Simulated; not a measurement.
The cluster Sn₂O₆. Total charge 0; singlet. Geometry B3LYP-D4/def2-SVP, basis def2-TZVP.

Cartesian coordinates in Å:
```
Sn -2.001 0.714 0.552
Sn 1.142 0.588 -1.780
O 1.709 -0.865 -0.432
O 0.578 -0.596 1.548
O -0.810 -0.500 1.717
O -0.407 1.664 -0.609
O 0.804 -1.502 0.428
O -1.015 0.496 -1.425
```

| run | HOMO (eV) | LUMO (eV) |
| --- | --- | --- |
| A | -5.26 | -3.16 |
| B | -6.48 | -2.54 |
| C | -4.95 | -3.28 |
| D | -9.15 | -0.57 |
| E | -8.84 | -0.68 |

In the def2 sets Sn takes a core potential; there is no spin–orbit coupling. LC-ωPBE has ω = 0.4 bohr⁻¹. The structure holds 4 bonds between oxygen atoms, so isomers without such links may lie far lower. Another isomer (singlet) lies 0.96 eV lower at PBE0-D4/def2-TZVP; other spin states weren't run for this one.

Question: The runs used LC-ωPBE, PBE, PBE0, r2SCAN, ωB97X-V. Estimate which is which.

Answer: A r2SCAN (0 % exact exchange); B PBE0 (25 % exact exchange); C PBE (0 % exact exchange); D LC-ωPBE (range-separated); E ωB97X-V (range-separated). Exact exchange lowers occupied and raises empty levels; among semilocal functionals meta-GGAs tend to open the gap a little, and such runs are hard to tell apart. The gap grows from 1.67 eV (PBE) to 8.58 eV (LC-ωPBE). The restricted singlet is unstable towards broken spin symmetry in Hartree–Fock (as tested in another run); at r2SCAN-D4/def2-TZVP, PBE0-D4/def2-TZVP, PBE-D4/def2-TZVP, LC-ωPBE/def2-TZVP and others this wasn't settled.

Wall times with 8 atoms in the input: PBE-D4/def2-TZVP single point, 4.7 s; LC-wPBE/def2-TZVP single point, 6.5 s; r2SCAN-D4/def2-TZVP single point, 9 s; PBE0-D4/def2-TZVP single point, 9.5 s; wB97X-V/def2-TZVP single point, 17 s. They ran on 4 threads of Arm Neoverse V1. Each time covers all that its run computed. The hosts were shared, so the times are rough. The program was a development build.
